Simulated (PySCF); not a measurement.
This PySCF input asks for the NMR shieldings of SMILES [CH2]1[Ge@@H]([C]#C)[C@@H](Cl)CCC1, C$_{7}$H$_{11}$ClGe; the geometry comes from GFN2-xTB.

```python
import basis_set_exchange as bse
import numpy as np
from pyscf import gto, dft
from pyscf.prop import nmr

atoms = """
C     3.468235   -1.864784    1.074804
C     2.644552   -1.183863    0.522974
Ge    1.297982   -0.139299   -0.320032
C     0.485687    1.249613    0.827080
C    -0.824007    1.710423    0.191065
C    -1.842733    0.580968    0.039296
C    -1.499003   -0.427008   -1.057528
C    -0.279056   -1.277389   -0.751892
Cl   -0.566560   -2.274770    0.704654
H     4.194120   -2.460850    1.551419
H     1.887909    0.420524   -1.601787
H     0.286944    0.823011    1.811672
H     1.153218    2.099873    0.971403
H    -1.263314    2.496257    0.812308
H    -0.621802    2.146661   -0.792185
H    -1.939943    0.051384    0.989148
H    -2.815794    1.018421   -0.197966
H    -1.301419    0.107134   -1.993053
H    -2.361988   -1.078886   -1.222111
H    -0.108178   -1.986741   -1.562306
"""
names = dict.fromkeys(["C", "Ge", "Cl", "H"], "pcSseg-1")
basis = {el: gto.basis.parse(bse.get_basis(n, elements=[el], fmt="nwchem")) for el, n in names.items()}
mol = gto.M(atom=atoms, basis=basis, charge=0, verbose=0)
mf = dft.RKS(mol, xc="PBE0")
mf.grids.level = 2
mf.grids.alignment = dft.numint.BLKSIZE   # the property module wants whole blocks of grid points
mf.conv_tol = 1e-9
mf.kernel()

calc = nmr.RKS(mf)   # GIAO
C = mf.mo_coeff
Co = C[:, mf.mo_occ > 0]
resp = mf.gen_response(singlet=True, hermi=2)
def vind(x):   # induced exchange potential for any number of trial vectors
    d = np.einsum("pi,xij,qj->xpq", C, 2 * x.reshape(-1, C.shape[1], Co.shape[1]), Co, optimize=True)
    return np.einsum("xpq,pi,qj->xij", resp(d - d.transpose(0, 2, 1)), C, Co, optimize=True).ravel()
mo1, _ = nmr.rhf.solve_mo1(calc, with_cphf=vind)
sigma = calc.kernel(mo1)
for i, s in enumerate(sigma):   # ppm
    print("%2d %-2s %9.2f" % (i, mol.atom_pure_symbol(i), np.trace(s) / 3))
```

Problem. What does it print?

Solution. 
```
 0 C      83.56
 1 C      99.19
 2 Ge   1460.21
 3 C     170.98
 4 C     157.54
 5 C     161.16
 6 C     147.51
 7 C     135.12
 8 Cl    845.85
 9 H      29.91
10 H      27.03
11 H      30.16
12 H      30.36
13 H      29.57
14 H      30.44
15 H      29.58
16 H      30.24
17 H      29.94
18 H      29.40
19 H      27.80
```

These numbers come from an equivalent density-fitted implementation of the same equations, which agrees with the script to about 0.01 ppm for H and up to a few tenths of a ppm for heavy atoms, so last digits may differ.

Relativistic effects, spin–orbit coupling among them, are left out; they matter for Ge and for the light atoms bonded to it.

Size and cost of the density-fitted run: 239 basis functions, 2.2 min wall time on 1 thread of an Arm Neoverse N1, shared host; peak memory 1.1 GiB.
